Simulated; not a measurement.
Values are calculated unless marked as measured or tabulated.
Ionisation ladder of radon, from Rn XLV to Rn LXVI. Each ion is in the ground configuration listed by NIST, and IE = E(next ion) - E(this ion). Code: a radial shooting solver on a logarithmic mesh with Libxc functionals. Model: non-relativistic Kohn-Sham, LDA (Slater exchange, Perdew-Wang correlation), spin-unpolarised, spherical densities, point nucleus; relativity is left out, which matters for an element this heavy.

| species | configuration | E (hartree) | IE, Delta-SCF (eV) | -e(HOMO) (eV) | HOMO | <r> HOMO (bohr) | IE, NIST (eV) | kind | error (eV) |
|---|---|---|---|---|---|---|---|---|---|
| Rn XLV | [Kr] 4d6 | -20593.1694 | 2305.0 | 2272.0 | 4d | 0.347 | 2293 | theory | +12.0 |
| Rn XLVI | [Kr] 4d5 | -20508.4624 | 2371.4 | 2338.1 | 4d | 0.345 | 2357 | theory | +14.4 |
| Rn XLVII | [Kr] 4d4 | -20421.3154 | 2438.3 | 2404.8 | 4d | 0.343 | 2467 | theory | -28.7 |
| Rn XLVIII | [Kr] 4d3 | -20331.7084 | 2505.8 | 2472.0 | 4d | 0.341 | 2535 | theory | -29.2 |
| Rn XLIX | [Kr] 4d2 | -20239.6216 | 2573.8 | 2539.7 | 4d | 0.339 | 2606 | theory | -32.2 |
| Rn L | [Kr] 4d1 | -20145.0358 | 2642.3 | 2608.0 | 4d | 0.336 | 2674 | theory | -31.7 |
| Rn LI | [Kr] | -20047.9323 | 2898.9 | 2865.8 | 4p | 0.349 | 2944 | theory | -45.1 |
| Rn LII | [Ar] 3d10 4s2 4p5 | -19941.3990 | 2965.4 | 2932.1 | 4p | 0.347 | 3010 | theory | -44.6 |
| Rn LIII | [Ar] 3d10 4s2 4p4 | -19832.4236 | 3032.1 | 2998.7 | 4p | 0.346 | 3082 | theory | -49.9 |
| Rn LIV | [Ar] 3d10 4s2 4p3 | -19720.9971 | 3099.0 | 3065.5 | 4p | 0.344 | 3149 | theory | -50.0 |
| Rn LV | [Ar] 3d10 4s2 4p2 | -19607.1125 | 3165.9 | 3132.4 | 4p | 0.343 | 3433 | theory | -267.1 |
| Rn LVI | [Ar] 3d10 4s2 4p1 | -19490.7662 | 3232.9 | 3199.4 | 4p | 0.341 | 3510 | theory | -277.1 |
| Rn LVII | [Ar] 3d10 4s2 | -19371.9603 | 3402.5 | 3370.0 | 4s | 0.345 | 3699 | theory | -296.5 |
| Rn LVIII | [Ar] 3d10 4s1 | -19246.9200 | 3465.9 | 3434.8 | 4s | 0.344 | 3777 | semi-emp. | -311.1 |
| Rn LIX | [Ar] 3d10 | -19119.5491 | 6194.7 | 6117.2 | 3d | 0.148 | 6169 | theory | +25.7 |
| Rn LX | [Ar] 3d9 | -18891.8988 | 6350.6 | 6272.4 | 3d | 0.147 | 6318 | theory | +32.6 |
| Rn LXI | [Ar] 3d8 | -18658.5181 | 6507.9 | 6429.0 | 3d | 0.146 | 6476 | theory | +31.9 |
| Rn LXII | [Ar] 3d7 | -18419.3558 | 6666.6 | 6587.1 | 3d | 0.145 | 6646 | theory | +20.6 |
| Rn LXIII | [Ar] 3d6 | -18174.3614 | 6826.7 | 6746.4 | 3d | 0.144 | 6807 | theory | +19.7 |
| Rn LXIV | [Ar] 3d5 | -17923.4850 | 6988.1 | 6907.2 | 3d | 0.143 | 6964 | theory | +24.1 |
| Rn LXV | [Ar] 3d4 | -17666.6781 | 7150.8 | 7069.2 | 3d | 0.143 | 7283 | theory | -132.2 |
| Rn LXVI | [Ar] 3d3 | -17403.8928 | 7314.7 | 7232.5 | 3d | 0.142 | 7450 | theory | -135.3 |

Reference values: NIST Atomic Spectra Database (exp. = measured, semi-emp. = semi-empirical, theory = theoretical value adopted there). The ionisation energy per charge of the ion left behind rises most, in proportion, at Rn LIX ([Ar] 3d10), from 59.758 to 104.99 eV. Relativity is left out here, which matters for elements this heavy. Spin polarisation and multiplet splitting are left out, so open shells lie too high by an amount that depends on their filling.

Beside tabulated values, note that spin-unpolarised runs miss the spin-polarisation part of the exchange energy of open shells.

Time and hardware: 23 timed runs behind this took 0.05 to 0.08 s of wall time each (median 0.06 s), on one thread (processor not recorded).
